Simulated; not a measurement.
The same ligand exchange along the group Mg, Zn, Cd.

Computed with an electronic-structure code on PBE0-D4/def2-TZVP structures; ΔE is electronic, products minus reactants. CBS: MP2 limit from def2 TZ/QZ plus the TZ coupled-cluster correction, frozen cores. This one scheme is used for every species. def2 core potentials past Kr. For Br, Cd, Mg outer-core shells are correlated without core-valence functions, which leaves a few kJ/mol of doubt a bond. Scalar relativity is left out up to krypton.

```tsv
reaction	CCSD(T)/CBS(def2) (kcal/mol)
`[F][Mg][Br]` + HCl → `[F][Mg][Cl]` + HBr	2.2
`[F][Zn][Br]` + HCl → `[F][Zn][Cl]` + HBr	4.3
`[F][Cd][Br]` + HCl → `[F][Cd][Cl]` + HBr	?
```

Problem. Fill in the missing values. (Estimate.)

Solution. The program gave: `[F][Cd][Br]` + HCl → `[F][Cd][Cl]` + HBr: +6.2 kcal/mol.

Largest T1 diagnostic: 0.016, for `[F][Zn][Cl]`.

Wall-clock times of runs on species here: PBE0-D4/def2-TZVP vibrational analysis (8 runs), 1.5 to 51 s each. They ran on 2 to 4 threads of various AMD EPYC and Arm Neoverse processors (where recorded). Some shared hosts; development build.
